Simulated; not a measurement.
Db+, configuration [Rn] 5f14 6d2 7s2. Calculated with a radial shooting solver on a logarithmic mesh with Libxc functionals: scalar-relativistic Kohn-Sham, B86b exchange with PBE correlation, spin-unpolarised, spherical densities, finite nucleus; Fermi nuclear charge, rms radius 5.96 fm (estimated from 0.836 A^(1/3) + 0.57 fm).

Unscreened Slater integrals over Kohn-Sham orbitals (eV).

| integral | value |
|---|---|
| F0(6d,6d) | 10.793 |
| F2(6d,6d) | 5.6023 |
| F4(6d,6d) | 3.6809 |
| F0(6d,7s) | 9.2832 |
| G2(6d,7s) | 3.6778 |
| F0(6d,5f) | 13.757 |
| F2(6d,5f) | 3.8294 |
| F4(6d,5f) | 1.8804 |
| G1(6d,5f) | 1.6206 |
| G3(6d,5f) | 1.3078 |
| G5(6d,5f) | 1.0118 |
| F0(6d,6p) | 12.893 |
| F2(6d,6p) | 5.8887 |
| G1(6d,6p) | 6.3153 |
| G3(6d,6p) | 3.9348 |
| F0(7s,7s) | 8.4564 |
| F0(7s,5f) | 10.762 |
| G3(7s,5f) | 0.49598 |
| F0(7s,6p) | 10.306 |
| G1(7s,6p) | 1.1507 |
| F0(5f,5f) | 27.525 |
| F2(5f,5f) | 13.791 |
| F4(5f,5f) | 9.0781 |
| F6(5f,5f) | 6.6975 |
| F0(5f,6p) | 20.229 |
| F2(5f,6p) | 8.3988 |
| G2(5f,6p) | 4.7644 |
| G4(5f,6p) | 3.6253 |
| F0(6p,6p) | 17.408 |
| F2(6p,6p) | 9.5174 |

Derived for the open shells (J is the average intra-shell exchange parameter used in DFT+U). 6d: Racah B = F2/49 - 5 F4/441 = 0.07260 eV, C = 35 F4/441 = 0.2921 eV, C/B = 4.02, F4/F2 = 0.657, J = (F2 + F4)/14 = 0.6631 eV.

The calculation behind this took 0.19 s (wall time) on one thread (processor not recorded).
